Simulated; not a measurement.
Reactions of CH$_{5}$NSSi (`N=C([SiH3])S`).

Isolated molecules relaxed with PBE0-D4/def2-TZVP; ΔE leaves out vibrations. CCSD(T)/CBS is the MP2 limit (def2-TZVPP, def2-QZVPP) plus CCSD(T) − MP2 in def2-TZVPP, frozen cores. This one scheme is used for every species. Functionals use def2-TZVPP. def2 core potentials past Kr. For Br, Te outer-core shells are correlated without core-valence functions, which leaves a few kJ/mol of doubt a bond. Scalar relativity is left out up to krypton. One conformer a species, not always the lowest.

```json
{"reaction": "`N=C([SiH3])S` + `NC(N)(F)F` → `NC(F)(F)N[SiH3]` + `N=CS`", "CCSD(T)/CBS(def2) (kJ/mol)": "-52"}
{"reaction": "`N=C([SiH3])S` + HBr → `[SiH3]Br` + `N=CS`", "CCSD(T)/CBS(def2) (kJ/mol)": "-99"}
{"reaction": "`N=C([SiH3])S` + `OC(O)O` → `OC(O)O[SiH3]` + `N=CS`", "CCSD(T)/CBS(def2) (kJ/mol)": "-93"}
{"reaction": "`N=C([SiH3])S` + `OB(O)Cl` → `OB(Cl)O[SiH3]` + `N=CS`", "CCSD(T)/CBS(def2) (kJ/mol)": "-96"}
{"reaction": "`N=C([SiH3])S` + `OC[SiH2]O` → `OC[SiH2]O[SiH3]` + `N=CS`", "CCSD(T)/CBS(def2) (kJ/mol)": "-117"}
{"reaction": "`N=C([SiH3])S` + H₂Te → `N=C(S)[TeH]` + SiH₄", "CCSD(T)/CBS(def2) (kJ/mol)": "?"}
{"reaction": "`N=C([SiH3])S` + H₂ → `N=C[SiH3]` + H₂S", "CCSD(T)/CBS(def2) (kJ/mol)": "-32"}
{"reaction": "`N=C([SiH3])S` + `CCl` → `N=C([SiH3])CCl` + H₂S", "CCSD(T)/CBS(def2) (kJ/mol)": "?"}
{"reaction": "`N=C([SiH3])S` + `C[NH][AlH][F]` → `C[N]([SiH3])[AlH][F]` + `N=CS`", "CCSD(T)/CBS(def2) (kJ/mol)": "?"}
```

Problem. Fill in the missing values. (Estimate.)

Solution. Computed: `N=C([SiH3])S` + H₂Te → `N=C(S)[TeH]` + SiH₄: +18.2 kJ/mol; `N=C([SiH3])S` + `CCl` → `N=C([SiH3])CCl` + H₂S: +1.4 kJ/mol; `N=C([SiH3])S` + `C[NH][AlH][F]` → `C[N]([SiH3])[AlH][F]` + `N=CS`: -57.1 kJ/mol.

Largest T1 diagnostic: 0.014, for `N=C([SiH3])S`.

Wall-clock times of runs on species here (2 to 13 atoms): PBE0-D4/def2-TZVPP single point (22 runs), 0.05 to 10 s each; MP2/def2-QZVPP single point (14 runs), 9 to 61 s each; PBE0-D4/def2-TZVP relaxation (22 runs), 0.15 to 92 s each; CCSD(T)/def2-TZVPP single point (22 runs), 0.1 s to 8.8 min each. They ran on 2 to 4 threads of various AMD EPYC, Arm Neoverse and Intel Xeon processors (where recorded). Some hosts were shared, and the program was a development build.
